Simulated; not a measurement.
Reactions of CH7AlSSi2 (`[AlH2][CH]1[SiH2][SiH]1S`).

Gas-phase electronic energies from the program, PBE0-D4/def2-TZVP geometries. CBS: MP2 limit from def2 TZ/QZ plus the TZ coupled-cluster correction, frozen cores. This one scheme is used for every species. Double bonds are as drawn, so ΔE can hold a change between cis and trans. DFT in def2-TZVPP. One conformer a species, not always the lowest. Close contacts that the SMILES don't draw, and that count in the energies: H···Al 1.95 Å in `CB[NH][AlH2]`.

```
                                                                                     reaction  B2PLYP (kJ/mol)  MP2/CBS(def2) (kJ/mol)  CCSD(T)/CBS(def2) (kJ/mol)
                   `[AlH2][C@H]1[SiH2][Si@@H]1S` + `NCN` → `NC[NH][AlH2]` + `S[SiH]1C[SiH2]1`              -62                     -53                         -54
  `[AlH2][C@H]1[SiH2][Si@@H]1S` + `O/C=N/[SiH3]` → `[AlH2][O]/C=N\[SiH3]` + `S[SiH]1C[SiH2]1`              -82                     -71                         -73
                   `[AlH2][C@H]1[SiH2][Si@@H]1S` + `CBN` → `CB[NH][AlH2]` + `S[SiH]1C[SiH2]1`              -34                     -30                         -32
           `[AlH2][C@H]1[SiH2][Si@@H]1S` + `C/C=C/N` → `C/C=C\[NH][AlH2]` + `S[SiH]1C[SiH2]1`              -67                     -60                         -60
`[AlH2][C@H]1[SiH2][Si@@H]1S` + `O[SiH2][AlH2]` → `[AlH2][O][SiH2][AlH2]` + `S[SiH]1C[SiH2]1`             -126                    -114                        -116
                      `[AlH2][C@H]1[SiH2][Si@@H]1S` + `BS` → `B[S][AlH2]` + `S[SiH]1C[SiH2]1`              -62                     -59                         -58
```

Largest T1 diagnostic: 0.015, for `BS`.

Wall times of runs on species here (5 to 13 atoms): PBE0-D4/def2-TZVPP single point (14 runs), 0.55 to 5.5 s each on 2 to 4 threads; PBE0-D4/def2-TZVP relaxation (14 runs), 4.1 to 71 s each on 2 to 4 threads; PBE0-D4/def2-TZVP vibrational analysis (11 runs), 8 s to 3.2 min each on 2 threads; CCSD(T)/def2-TZVPP single point (14 runs), 1.5 s to 8.6 min each on 2 to 4 threads. They ran on various AMD EPYC and Arm Neoverse processors (where recorded). Some hosts were shared with other jobs. The program was a development build.
